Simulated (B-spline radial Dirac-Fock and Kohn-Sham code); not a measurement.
**Rf⁺: photoemission with 750 eV photons**

System: the Rf⁺ ion in the configuration 1s2 2s2 2p6 3s2 3p6 3d10 4s2 4p6 4d10 4f14 5s2 5p6 5d10 5f14 6s2 6p6 6d1 7s2 (predicted ground configuration).

The run's input, task.json:

```json
{"items": [{
  "Z": 104,
  "q": 1,
  "cfg": [[1, 0, 2], [2, 0, 2], [2, 1, 6], [3, 0, 2], [3, 1, 6], [3, 2, 10], [4, 0, 2], [4, 1, 6], [4, 2, 10], [4, 3, 14], [5, 0, 2], [5, 1, 6], [5, 2, 10], [5, 3, 14], [6, 0, 2], [6, 1, 6], [6, 2, 1], [7, 0, 2]],
  "A": 267,
  "rrms": 5.9532,
  "do": ["binding", "quiet", "photo"],
  "hv": [33.1, 39.7, 67.0, 270.0, 312.0, 579.0, 661.0, 671.0, 673.0, 750.0, 1910.0, 2010.0, 2610.0, 2780.0, 3010.0, 5610.0, 5970.0, 8790.0, 26900.0, 30000.0, 39800.0, 47500.0, 82800.0, 113000.0]
}]}
```

Launch: `python xray_run.py task.json out`

Method: Dirac-Hartree-Slater photoionisation with all multipoles and Dirac-Fock thresholds. Computed with a radial B-spline solver. The asymmetry parameter β is from the dipole term alone. Kinetic energies are from the vacuum level. Open shells are spread statistically over j, without multiplet splitting.

The last column is dσ/dΩ = σ/(4π) · [1 − (β/2) P₂(cos θ)] at θ = 90° from the beam of unpolarised light.

```
subshell  electrons  binding (eV)  kinetic (eV)  σ (kb)      β  dσ/dΩ (kb/sr)
   4f5/2          6         729.7         20.32    39.2  -0.12           3.02
   4f7/2          8         707.0         42.97     134   1.39           14.4
      5s          2         560.9         189.1    27.5   0.14           2.27
   5p1/2          2         467.8         282.2    21.3   0.13           1.75
   5p3/2          4         343.5         406.5     109   0.15           9.04
   5d3/2          4         206.6         543.4    88.3  -0.19           6.69
   5d5/2          6         188.1         561.9     152   0.45           13.5
   5f5/2          6         32.61         717.4     186   0.59           16.9
   5f7/2          8         29.72         720.3     242   0.66           22.5
      6s          2         95.99         654.0    7.40   0.69          0.690
   6p1/2          2         64.46         685.5    4.34   0.08          0.352
   6p3/2          4         42.86         707.1    19.0   0.54           1.72
   6d3/2        0.4         13.24         736.8   0.746   0.13         0.0613
   6d5/2        0.6         12.57         737.4    1.12   0.73          0.106
      7s          2         14.05         735.9   0.898   0.77         0.0853
```

Branching ratios of the spin-orbit partners (statistical value in brackets): 4f 3.43 (1.33), 5p 5.13 (2.00), 5d 1.72 (1.50), 5f 1.31 (1.33), 6p 4.38 (2.00), 6d 1.51 (1.50).

Run: 16 s of CPU time on 1 thread of Neoverse-N1 (shared host), peak memory 0.50 GiB.
